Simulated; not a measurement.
Two members of one family (InH3 adduct), computed with an electronic-structure code in the gas phase; def2 core potentials for In, no spin–orbit coupling. The two geometries come from different levels. Binding counts from free atoms in the multiplicity of their measured ground term, without zero-point energy. A dash marks a value that wasn't run or was left out as unsound. The structures are stationary points that may keep the symmetry of their start. Remarks come from the PBE and PBE0 runs and from stability tests at other levels; not every state was tested. HOMO above LUMO (over both spins in singlets and doublets, within one spin in higher multiplets; at PBE or PBE0), or a gap under 0.15 eV within one spin, warns that the state may not be the lowest or that an electron is smeared out.

First: In(NH2Me)H3 (singlet, charge 0, PBE0-D4/def2-SVP geometry).

Cartesian coordinates in Å:
```
In 1.725 0.528 0.357
N -0.215 -0.667 -0.351
C -1.471 0.020 -0.064
H -0.188 -1.582 0.099
H -0.115 -0.842 -1.351
H -2.362 -0.540 -0.396
H -1.548 0.196 1.018
H -1.468 1.001 -0.559
H 1.297 0.592 2.048
H 1.443 1.941 -0.628
H 2.901 -0.647 -0.172
```

```
              level  HOMO (eV)  LUMO (eV)  gap (eV)  vertical IE (eV)  vertical triplet (eV)  binding per atom (eV)
    PBE-D4/def2-SVP      -6.01      -0.75      5.25                 –                      –                   3.08
revPBE-D4/def2-TZVP      -6.06      -1.00      5.06                 –                      –                   3.01
r2SCAN-D4/def2-TZVP      -6.39      -0.57      5.82              9.33                   5.47                   3.05
   PBE0-D4/def2-SVP      -7.20       0.01      7.21                 –                      –                   3.05
  PBE0-D4/def2-TZVP      -7.27      -0.35      6.93              9.45                   5.59                   3.04
```

Remarks: gap within one spin near zero at PBE or PBE0 (+1 doublet), HOMO above LUMO (+1 doublet), gap within one spin near zero at PBE or PBE0 (triplet), HOMO above LUMO (triplet).

Second: In(OMe2)H3 (singlet, charge 0, r2SCAN-D4/def2-SVP geometry).

```xyz
13

In    0.971   -0.580    1.767
O     0.049   -0.228   -0.392
C     0.502    0.921   -1.092
C    -1.348   -0.448   -0.523
H     1.588    0.987   -0.943
H     0.020    1.838   -0.704
H     0.282    0.820   -2.169
H    -1.924    0.399   -0.106
H    -1.612   -0.582   -1.586
H    -1.587   -1.363    0.034
H     0.280   -2.159    1.973
H     0.156    0.787    2.478
H     2.623   -0.392    1.260
```

Problem. Estimate the same table for the second.

Solution. 
| level | HOMO (eV) | LUMO (eV) | gap (eV) | vertical IE (eV) | vertical triplet (eV) | binding per atom (eV) |
| --- | --- | --- | --- | --- | --- | --- |
| PBE-D4/def2-SVP | -6.13 | -0.95 | 5.18 | – | – | 3.33 |
| revPBE-D4/def2-TZVP | -6.18 | -1.01 | 5.17 | – | – | 3.24 |
| r2SCAN-D4/def2-TZVP | -6.51 | -0.77 | 5.75 | 9.33 | 5.28 | 3.29 |
| PBE0-D4/def2-SVP | -7.32 | -0.17 | 7.14 | – | – | 3.29 |
| PBE0-D4/def2-TZVP | -7.40 | -0.38 | 7.01 | 9.53 | 5.42 | 3.27 |

Remarks: gap within one spin near zero at PBE or PBE0 (+1 doublet), HOMO above LUMO (+1 doublet), gap within one spin near zero at PBE or PBE0 (triplet), HOMO above LUMO (triplet).

Wall time of the runs: PBE-D4/def2-SVP single point (2 runs, 11 to 13 atoms), 0.8 to 2.3 s each; PBE0-D4/def2-SVP single point (2 runs, 11 to 13 atoms), 1.1 to 3.3 s each; revPBE-D4/def2-TZVP single point (2 runs, 11 to 13 atoms), 1.4 to 4 s each; PBE0-D4/def2-TZVP single point (6 runs, 11 to 13 atoms), 1.9 to 28 s each; r2SCAN-D4/def2-SVP relaxation (13 atoms), 9.5 s; r2SCAN-D4/def2-TZVP single point (6 runs, 11 to 13 atoms), 2.3 to 22 s each; PBE0-D4/def2-SVP relaxation (11 atoms), 38 s. They ran on 4 threads of Intel Xeon at 2.5 GHz or Intel Xeon at 2.6 GHz. Launch command: `dft run in.yaml --threads 4 --pin off --events-out ev --progress --plain --max-ram 3916MiB`. The times give a sense of scale, and aren't a controlled comparison. The hosts were shared, so the times are rough. The program was a development build.
